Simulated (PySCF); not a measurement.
## Gas-phase acidity (ΔG): calculation against experiment

Level of theory: ωB97X-D3(BJ)/ma-def2-TZVP single points in PySCF, grid level 2; every species was optimised with PBE0-D3(BJ)/ma-def2-SVP. Zero-point and thermal terms (298.15 K, 1 bar) come from unscaled PBE0-D3(BJ)/ma-def2-SVP harmonic frequencies, with soft modes damped to free rotors in the entropy.

| molecule | computed / kJ/mol | measured / kJ/mol | difference |
| --- | --- | --- | --- |
| hydrogen selenide, `[SeH2]` (H2Se) | 1412 | 1405 | 7 |
| acrylic acid, `C=CC(=O)O` (C3H4O2) | 1413 | 1411 | 2 |
| `CS(=O)(=O)C(F)(F)F` (C2H3F3O2S) | 1434 | 1422 | 12 |
| 2-propanethiol, `CC(C)S` (C3H8S) | 1467 | 1452 | 15 |
| dibromomethane, `BrCBr` (CH2Br2) | 1530 | 1512 | 18 |
| isobutyronitrile, `CC(C)C#N` (C4H7N) | 1553 | 1539 | 14 |
| N,N-dimethylthioformamide, `CN(C)C=S` (C3H7NS) | 1581 | 1558 | 23 |
| `FCF` (CH2F2) | 1636 | 1590 | 45 |
| dimethylamine, `CNC` (C2H7N) | 1636 | 1626 | 10 |
| ethanamine, `CCN` (C2H7N) | 1652 | 1639 | 13 |

Measured values: NIST Chemistry WebBook, evaluated or the median of agreeing entries. Evaluated proton affinities, basicities and acidities carry uncertainties of about 8 kJ/mol, some more. Mean signed difference 15.9 kJ/mol, mean absolute 15.9 kJ/mol, over these rows.

methylene fluoride: the gap is larger than usual, and may come from another state, site, conformer or species, from the functional or basis, or from an outlying measurement.

**Question.** What do calculation and experiment give for N-methylformamide, `CNC=O` (C2H5NO)?

**Answer.** Computed 1496 kJ/mol, measured 1479 kJ/mol.

Differences come from unrounded values, so a last digit can differ from that of the printed terms.

Cost: 11 timed runs behind this (inputs of 3 to 12 atoms) took 35 s to 17 min of wall time each (median 7.3 min), on one thread of various AMD EPYC, Arm Neoverse and Intel Xeon processors. The hosts were shared with other jobs, which can slow a run.
